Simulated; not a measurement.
The numbers below are computed, except where a source is named.
Valence configurations of Rf (all share [Rn]). Level of theory: Dirac Kohn-Sham, BLYP, spin-unpolarised, spherical densities, finite nucleus; open shells fill j = l - 1/2 first; Fermi nuclear charge, rms radius 5.95 fm (estimated from 0.836 A^(1/3) + 0.57 fm) (a radial shooting solver on a logarithmic mesh with Libxc functionals). Energies are relative to 5f14 6d2 7s2; eigenvalues in eV.

valence               E (eV)  e(5f5/2)  e(5f7/2)  e(6d3/2)  e(7p1/2)  e(7s1/2)
5f14 6d2 7s2           0.000   -17.942   -14.962    -2.295         -    -5.516
5f14 6d2 7s1 7p1       3.835   -19.106   -16.125    -3.192    -2.313    -6.245
5f14 6d1 7s2 7p1       0.916   -20.347   -17.362    -3.832    -2.484    -6.605
5f14 6d2 7s1.5 7p0.5   1.892   -18.536   -15.556    -2.755    -2.058    -5.893
5f13 6d2 7s2 7p1      16.363   -25.382   -22.282    -4.907    -2.635    -7.020
5f13 6d3 7s1.5 7p0.5  16.598   -23.387   -20.291    -3.669    -2.162    -6.240
5f14 6d3 7s1           3.314   -17.079   -14.102    -1.909         -    -5.306
5f14 6d2 7p2           7.860   -20.190   -17.208    -4.012    -2.775         -
5f12 6d2 7s2 7p2      39.450   -33.312   -30.090    -7.843    -3.503    -8.529
5f14 7s2 7p2           2.744   -23.018   -20.027         -    -3.192    -7.716

NIST lists [Rn] 5f14 6d2 7s2 as the ground configuration; this level of theory agrees among the configurations tried. The energies are those of spherical spin-averaged densities, not of single terms.

Cost: 10 timed runs behind this took 0.27 to 0.31 s of wall time each (median 0.3 s), on one thread (processor not recorded).
